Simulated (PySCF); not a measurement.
Numbering as in the mapped SMILES `[CH2:1]=[CH:2][CH2:3][GeH2:4][Se:5][GeH3:6]`; H(Xn) means a hydrogen on atom n. Ha(C1) is cis to C3; Hb(C1) is trans to C3.

Geometry: PBE0-D3(BJ)/def2-SVP; GIAO shifts from PySCF 2.14, gas phase, non-relativistic, averaged over equivalent atoms.

At PBE0/pcSseg-1 (224 basis functions, 64 s wall time on 1 thread of an Arm Neoverse V1, shared host):
| atoms | δ (ppm) |
| --- | --- |
| C2 | 141.1 |
| C1 | 123.6 |
| C3 | 27.3 |
| Ge4 | -75.9 |
| Ge6 | -167.6 |
| Se5 | -571.0 |
| H(C2) | 5.94 |
| Ha(C1) | 5.36 |
| Hb(C1) | 5.27 |
| H(Ge6) | 4.69 |
| H(Ge4) | 4.64 |
| H(C3) | 2.09 |

Scale: ¹³C (184.41 ppm) and ¹H (31.27 ppm) against TMS; GeMe4 for ⁷³Ge (1330.28 ppm); Me2Se for ⁷⁷Se (1769.71 ppm) (reference shieldings calculated alike).

Q: Predict the values at WP04/pcSseg-1 on the same geometry.

A: 
```
 atoms  δ at WP04/pcSseg-1  change
    C2               139.9    -1.2
    C1               121.7    -1.9
    C3                29.4    +2.1
   Ge4               -62.8   +13.1
   Ge6              -143.4   +24.2
   Se5              -581.7   -10.7
 H(C2)                5.58   -0.36
Ha(C1)                5.03   -0.33
Hb(C1)                4.99   -0.28
H(Ge6)                4.16   -0.53
H(Ge4)                4.11   -0.53
 H(C3)                1.97   -0.12
```

Shifts are taken against calculated references (same method and geometry level): TMS for ¹³C (172.44 ppm) and ¹H (31.56 ppm); GeMe4 for ⁷³Ge (1276.28 ppm); ⁷⁷Se (1546.47 ppm) vs Me2Se.

The largest change is at Ge6 (germanium bonded to Se, 3 H). Cost: 224 basis functions, 64 s wall time on 1 thread of an Arm Neoverse V1, shared host. The order of the carbon signals is the same at both levels.

Relativistic effects, spin–orbit coupling among them, are left out; they matter for Ge, Se and for the light atoms bonded to it.
